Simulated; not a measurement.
The same path of GaH₄NO (7 atoms, charge 0, multiplicity 1) was run twice with different band settings. Lost on the way: Ga1–H2, Ga1–O3. Made: H2–O3.

Method: RKS B3LYP-D4/def2-SVP.

Relaxed end points:

```xyz
7
Properties=species:S:1:pos:R:3
Ga 0.109 -0.276 0.301
H 0.031 -0.702 1.797
O 1.654 0.002 -0.573
H 2.444 -0.139 -0.039
N -1.329 -0.006 -0.764
H -2.294 -0.106 -0.469
H -1.252 0.275 -1.736
```

```xyz
7
Properties=species:S:1:pos:R:3
Ga -0.633 1.026 0.843
H 1.670 -0.837 0.932
O 1.399 -0.215 0.242
H 0.655 -0.656 -0.245
N -1.031 -0.074 -0.736
H -1.976 -0.444 -0.860
H -0.721 0.247 -1.658
```

Common settings: movable images 5; climbing image yes; spring 5.0 eV/Å²; start path through a guess of the saddle point; force threshold 0.05 eV/Å; iteration limit 60; end points relaxed.

| run | optimiser | largest step |
| --- | --- | --- |
| 1 | quadratic models (default) | default |
| 2 | lbfgs | 0.02 Å |

Question: What does each run give, and how far can it be trusted?

Answer: Run 1: converged after 13 iterations, highest image 2.401 eV above the first end. Neighbouring images differ by up to 1.9 eV, so the band resolves the path poorly. A vibrational analysis at the climbing image gives one clearly imaginary mode, 1283i cm⁻¹: a first-order saddle point.
Run 2: not converged after 60 iterations, highest image 2.672 eV above the first end. The band didn't meet its force threshold, so its energies are provisional: the largest band force was still 0.24 eV/Å, and over the last iterations the top moved between 2.67 and 2.70 eV.
The orbitals stay closed-shell, which can raise the energy where a bond breaks towards radicals; this wasn't checked here.

Timing: 5 of the runs behind this (1 unconverged or failed) lasted 29 s to 11 min of wall time each (median 84 s), on one thread of Intel Xeon Platinum 8488C (Sapphire Rapids). Of these: B3LYP-D4/def2-SVP relaxation (2 runs, 7 atoms), 29 to 84 s each; B3LYP-D4/def2-SVP vibrational analysis, 77 s; B3LYP-D4/def2-SVP path search (7 atoms), 3.4 min. Each time covers all that its run computed. The hosts were shared with other jobs. The program was a development build.
